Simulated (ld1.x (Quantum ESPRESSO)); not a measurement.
**PBE RRKJ dataset for Cf (Z = 98), scalar-relativistic all-electron reference.**

* Element: californium
* Generator: ld1.x (Quantum ESPRESSO) 7.5
* Type: norm-conserving RRKJ (Kleinman–Bylander form)
* Functional: PBE
* Relativity: scalar-relativistic
* Frozen core: [Xe] 4f14 5d10
* Valence charge: 20
* Reference configuration: 5f10 6s2 6p6 6d0.5 7s1.5 7p0
* Partial waves: 6p (bound): rc 2.35 bohr; 6d (bound): rc 2.45 bohr; 5f (bound): rc 1.00 bohr; 6s (bound): rc 1.65 bohr
* Local potential: the s channel
* Core correction: Bessel-smoothed model core inside 0.95 bohr
* rho0: 0.01

Occupied shells without a wave of their own: 7s. They enter only through the test configuration that unscreens the potential, and ld1.x also counts them in the model core charge.

What the tests gave:

| Item | Value |
| --- | --- |
| Cutoffs needed | 160 Ry and 300 Ry (the cutoffs (Ry, on a coarse ladder) from which the occupation-weighted sum of valence levels, in a spherical-Bessel basis at the reference potential, stays within 10 and 1 mRy of its value at 400 Ry) |
| Ghost test | no extra level below or beside the all-electron valence levels (p, d, f, s tested) (spherical-Bessel basis up to 400 Ry, 20 bohr box) |
| Largest excitation error | -1172 meV (all-electron minus pseudo) for 5f9 6s2 6p6 6d0 7s0 7p0, out of 7 test configurations |

ld1.x takes every shell without a wave as core, so the model core holds the 7s electrons as well and exchange and correlation see them twice. This cancels in the reference configuration, but the file is broken for other ones, and its errors say nothing about a proper core correction.

Generation and tests took about 2.6 s on one core of a shared server CPU.
